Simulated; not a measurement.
Reactions of `[OH][Ga]([F])[Cl]`.

Computed with an electronic-structure code on PBE0-D4/def2-TZVP structures; ΔE is electronic, products minus reactants. CCSD(T)/CBS is the MP2 limit (def2-TZVPP, def2-QZVPP) plus CCSD(T) − MP2 in def2-TZVPP, frozen cores. This one scheme is used for every species. DFT in def2-TZVPP. B3LYP here is the variant with VWN-RPA as its local correlation; programs differ in this. def2 core potentials past Kr. For Br, Ga, Ge, In, Sn outer-core shells are correlated without core-valence functions, which leaves a few kJ/mol of doubt a bond. Scalar relativity is left out up to krypton. Each species was taken in one conformer, which may not be the lowest.

```
                                                                               reaction  ωB97M-V (kcal/mol)  B3LYP-D4 (kcal/mol)
                                  `[OH][Ga]([F])[Cl]` + H₂S → `[OH][Ga]([F])[SH]` + HCl                 4.5                  4.2
                               `[OH][Ga]([F])[Cl]` + CH₃OH → `C[O][Ga]([OH])[Cl]` + H–F                 6.6                  6.0
                                  `[OH][Ga]([F])[Cl]` + HBr → `[F][Ga]([Cl])[Br]` + H₂O               -16.0                -15.9
            `[OH][Ga]([F])[Cl]` + `[OH][Sn][Br]` → `[OH][Ga]([OH])[Cl]` + `[F][Sn][Br]`                -5.1                 -5.3
                            `[OH][Ga]([F])[Cl]` + `CNC` → `C[N](C)[Ga]([OH])[Cl]` + H–F                 8.7                  8.0
                               `[OH][Ga]([F])[Cl]` + `CC` → `C[CH2][Ga]([OH])[F]` + HCl                28.1                 28.1
          `[OH][Ga]([F])[Cl]` + `[OH][InH][OH]` → `[F][GaH][Cl]` + `[OH][In]([OH])[OH]`                 7.5                  7.2
`[OH][Ga]([F])[Cl]` + `CC(C)(C)[O][Ge][F]` → `CC(C)(C)[O][Ga]([F])[Cl]` + `[OH][Ge][F]`                -1.1                 -0.7
                                   `[OH][Ga]([F])[Cl]` + H–F → `[F][Ga]([F])[Cl]` + H₂O                -4.8                 -4.6
                                        `[OH][Ga]([F])[Cl]` + H₂ → `[F][GaH][Cl]` + H₂O                 5.2                  5.7
```

Problem. Give the CCSD(T)/CBS values in the same order. (Best estimate.)

Solution. Computed: 3.8, 4.2, -16.2, -5.1, 5.1, 26.4, 6.6, -0.9, -3.4, 5.9 kcal/mol.

Largest T1 diagnostic: 0.017, for `[OH][In]([OH])[OH]`.

Wall times of runs on species here (2 to 17 atoms): PBE0-D4/def2-TZVPP single point (25 runs), 0.05 to 9.5 s each on 2 to 4 threads, plus one NVIDIA H100 GPU for 3 of the runs; CCSD(T)/def2-QZVPP single point (12 runs), 0.15 s to 4.8 min each on 2 threads, plus one NVIDIA H100 GPU for 4 of the runs; CCSD(T)/def2-TZVPP single point (25 runs), 0.1 s to 5.4 min each on 2 to 4 threads, plus one NVIDIA H100 GPU for 7 of the runs; PBE0-D4/def2-TZVP vibrational analysis (21 runs), 0.15 s to 4.6 min each on 2 to 4 threads, plus one NVIDIA H100 GPU for one of the runs. They ran on AMD EPYC 7R13 or Arm Neoverse V1 (where recorded). Some hosts and some GPUs were shared with other jobs. The program was a development build.
